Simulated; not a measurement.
Reactions of `C=C(N)C#N`.

Computed with an electronic-structure code on PBE0-D4/def2-TZVP structures; ΔE is electronic, products minus reactants. CCSD(T)/CBS is the MP2 limit (def2-TZVPP, def2-QZVPP) plus CCSD(T) − MP2 in def2-TZVPP, frozen cores. This one scheme is used for every species, atoms too. Open shells (•) are unrestricted, without spin–orbit coupling. Spin–orbit coupling would lower the free atoms: a little for C. def2 core potentials past Kr. Bonds to I are less sure, by a few kJ/mol each and by 10 to 20 or more in all where they break to atoms, as the def2 sets lack core-valence functions. Each species was taken in one conformer, which may not be the lowest.

(1) Order these by ΔE at CCSD(T)/CBS, lowest first. (An estimate is asked.)
A. `C=C(N)C#N` → `C=NC1C=N1`
B. `C=C(N)C#N` + `[SiH3]S` → `C=C(N)S[SiH3]` + `C#N`
C. `C=C(N)C#N` → `N=C1CC1=N`
D. `C=C(N)C#N` → 3 C• + 4 H• + 2 N•
E. `C=C(N)C#N` + H₂ → `C=CC#N` + NH₃
F. `C=C(N)C#N` + HI → `C=C(N)I` + `C#N`
G. `C=C(N)C#N` → `c1cn[nH]c1`
H. `C=C(N)C#N` → `NC1=C=CN1`

Largest T1 diagnostic: 0.014, for `NC1=C=CN1`.

## Answers

(1) E (-17.1 kcal/mol), G (-5.7 kcal/mol), B (+6.0 kcal/mol), F (+8.1 kcal/mol), A (+46.8 kcal/mol), C (+49.7 kcal/mol), H (+82.6 kcal/mol), D (+931.0 kcal/mol).

Wall-clock times of runs on species here (2 to 12 atoms): PBE0-D4/def2-TZVPP single point (13 runs), 0.05 to 4.9 s each; PBE0-D4/def2-TZVP vibrational analysis (13 runs), 0.15 s to 4.3 min each. They ran on 2 to 4 threads of various AMD EPYC, Arm Neoverse and Intel Xeon processors (where recorded). Some hosts were shared with other jobs. The program was a development build.
